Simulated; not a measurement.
Reaction (ligand exchange at the Si–C bond): `[SiH3]C1([SiH3])[SiH2]S1` + `[OH][In]([Cl])[Cl]` → `[SiH3][O][In]([Cl])[Cl]` + `[SiH3]C1[SiH2]S1`

Calculated with an electronic-structure code (gas phase, PBE0-D4/def2-TZVP geometries, no zero-point term in ΔE). CCSD(T)/CBS is the MP2 limit (def2-TZVPP, def2-QZVPP) plus CCSD(T) − MP2 in def2-TZVPP, frozen cores. Elements past krypton have def2 core potentials. For In outer-core shells are correlated without core-valence functions, which leaves a few kJ/mol of doubt a bond. Each species was taken in one conformer, which may not be the lowest.

```
                   species  CCSD/CBS(def2) energy (Eh)
`[SiH3]C1([SiH3])[SiH2]S1`                 -1307.84056
      `[OH][In]([Cl])[Cl]`                 -1185.22985
 `[SiH3][O][In]([Cl])[Cl]`                 -1475.54358
        `[SiH3]C1[SiH2]S1`                 -1017.55917
```

Q: Work out ΔE.

A: ΔE = (-1475.54358) + (-1017.55917) − (-1307.84056) − (-1185.22985) = -0.03234 Eh = -84.9 kJ/mol. CCSD(T)/CBS gives -79.3 kJ/mol.

Largest T1 diagnostic among the species: 0.014.

In def2-TZVPP, CCSD(T) changes the Hartree–Fock value by +32.7 kJ/mol (the triples alone add +5.7 kJ/mol) and MP2 changes it by +36.5 kJ/mol. From PBE to PBE0 (25 % exact exchange), in def2-TZVPP and without D4, ΔE moves by −6.7 kJ/mol. The D4 term adds +11.3 kJ/mol with B3LYP and +6.0 kJ/mol with PBE0; it sums over pairs of atoms, weighted by their polarisabilities, and B3LYP, whose exchange is more repulsive, gets the larger term.

B3LYP here is the variant with VWN-RPA as its local correlation; programs differ in this.

Wall-clock times of runs on species here (5 to 13 atoms): PBE0-D4/def2-TZVPP single point (4 runs), 3.6 to 6.5 s each; MP2/def2-QZVPP single point (4 runs), 13 to 54 s each; PBE0-D4/def2-TZVP relaxation (4 runs), 26 to 65 s each; PBE0-D4/def2-TZVP vibrational analysis (3 runs), 96 s to 3.8 min each; CCSD(T)/def2-TZVPP single point (4 runs), 76 s to 11 min each. They ran on 2 to 4 threads of Arm Neoverse V1 or Arm Neoverse V2 (where recorded). Some hosts were shared, so the times are rough. The program was a development build.
